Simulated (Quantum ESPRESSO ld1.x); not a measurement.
Cf3+, configuration [Rn] 5f9.

Method: Dirac Kohn-Sham, BLYP, spin-unpolarised, spherical densities, point nucleus; open shells are shared between the two j in proportion to 2j + 1; computed with ld1.x of Quantum ESPRESSO 7.5.

Energy parts (hartree):
total: -33108.99
kinetic: 42298.62
electron-nucleus: -86993.84
Hartree: 12126.58
exchange-correlation: -540.35

Orbitals (lengths in bohr, moments of r in powers of bohr; <r^-3> diverges for s and p1/2; r(max) is where P^2 peaks):
orbital	occ.	eigenvalue (hartree)	<r^-3>	<1/r>	r(max)	<r^4>	small-component weight
1s1/2	2	-4979.3085	-	139.0	0.007182	1.380e-07	1.49e-01
2s1/2	2	-953.7670	-	35.63	0.04388	0.00001811	3.55e-02
2p1/2	2	-921.0814	-	35.45	0.03073	0.00001017	3.56e-02
2p3/2	4	-727.2462	44570	24.53	0.04050	0.00002157	2.92e-02
3s1/2	2	-246.2893	-	12.84	0.1244	0.0006438	1.23e-02
3p1/2	2	-231.5216	-	12.71	0.1147	0.0005403	1.22e-02
3p3/2	4	-186.1127	11370	9.808	0.1340	0.0009325	1.03e-02
3d3/2	4	-163.5066	2037	9.713	0.1025	0.0005801	1.02e-02
3d5/2	6	-154.6637	1506	9.171	0.1075	0.0006749	9.79e-03
4s1/2	2	-65.7723	-	5.502	0.2760	0.01266	4.56e-03
4p1/2	2	-59.0149	-	5.381	0.2715	0.01271	4.46e-03
4p3/2	4	-46.8015	3107	4.386	0.3081	0.02066	3.73e-03
4d3/2	4	-36.2935	529.7	4.213	0.2949	0.02087	3.52e-03
4d5/2	6	-34.1058	380.3	4.022	0.3051	0.02375	3.35e-03
4f5/2	6	-20.2608	97.59	3.778	0.2556	0.02275	3.01e-03
4f7/2	8	-19.6612	90.52	3.706	0.2600	0.02419	2.94e-03
5s1/2	2	-15.8094	-	2.486	0.5640	0.2107	1.56e-03
5p1/2	2	-13.0669	-	2.370	0.5769	0.2459	1.46e-03
5p3/2	4	-9.9561	787.1	1.992	0.6502	0.4046	1.19e-03
5d3/2	4	-5.9825	114.3	1.774	0.6911	0.6345	9.77e-04
5d5/2	6	-5.5199	80.59	1.698	0.7142	0.7342	9.18e-04
5f5/2	3.85714	-1.2249	10.95	1.193	0.8577	4.549	4.87e-04
5f7/2	5.14286	-1.1610	9.854	1.160	0.8751	5.198	4.64e-04
6s1/2	2	-3.0925	-	1.045	1.182	4.930	3.85e-04
6p1/2	2	-2.2716	-	0.9306	1.280	7.739	3.11e-04
6p3/2	4	-1.7618	121.7	0.7720	1.484	14.54	2.26e-04

The highest occupied level is 5f7/2 at -31.592 eV. Summed over all electrons, <r^2> = 49.42 bohr^2, which gives a Langevin (diamagnetic) susceptibility term of -39.1 x 10^-6 cm^3/mol. The density falls to 0.001 e/bohr^3 at r = 3.41 bohr. For comparison, the ionisation energy in NIST's Atomic Spectra Database is 37.7 eV (semi-empirical). In exact Kohn-Sham theory the highest level is minus the ionisation energy, but local and semilocal functionals leave it too shallow, through self-interaction and a potential that decays too fast; potentials with the right tail come closer.

Beside tabulated values, note that spin-unpolarised runs miss the spin-polarisation part of the exchange energy of open shells.

Time and hardware: the run behind this took 1 s of wall time on one thread of Intel Xeon at 2.6 GHz. The host was shared, so the time is rough.
